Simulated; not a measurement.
Charge is removed step by step from the 5s1/2 level of Og, starting from [Rn] 5f14 6d10 7s2 7p6. Method: Dirac Kohn-Sham, BLYP, spin-unpolarised, spherical densities, finite nucleus; Fermi nuclear charge, rms radius 6.14 fm (estimated from 0.836 A^(1/3) + 0.57 fm); computed with a radial shooting solver on a logarithmic mesh with Libxc functionals. At the starting occupation the eigenvalue is -1021.3 eV. Estimate the energy to remove one whole electron from this level, the eigenvalue at the end, and how far E(n) bends from a straight line.

Answer. Delta-SCF 1036.5 eV; final eigenvalue -1051.9 eV; the deviation from the straight line is -3.828 eV at 0.5 electron removed, the largest on the grid computed. Slater's transition state (half an electron removed) gives 1036.4 eV. Integrating minus the eigenvalue over the occupation (Janak's theorem) gives 1036.5 eV. The mean slope of the eigenvalue, de/dn, is 30.6 eV per electron.

Time and hardware: 9 timed runs behind this took 0.16 to 0.17 s of wall time each (median 0.16 s), on one thread (processor not recorded).
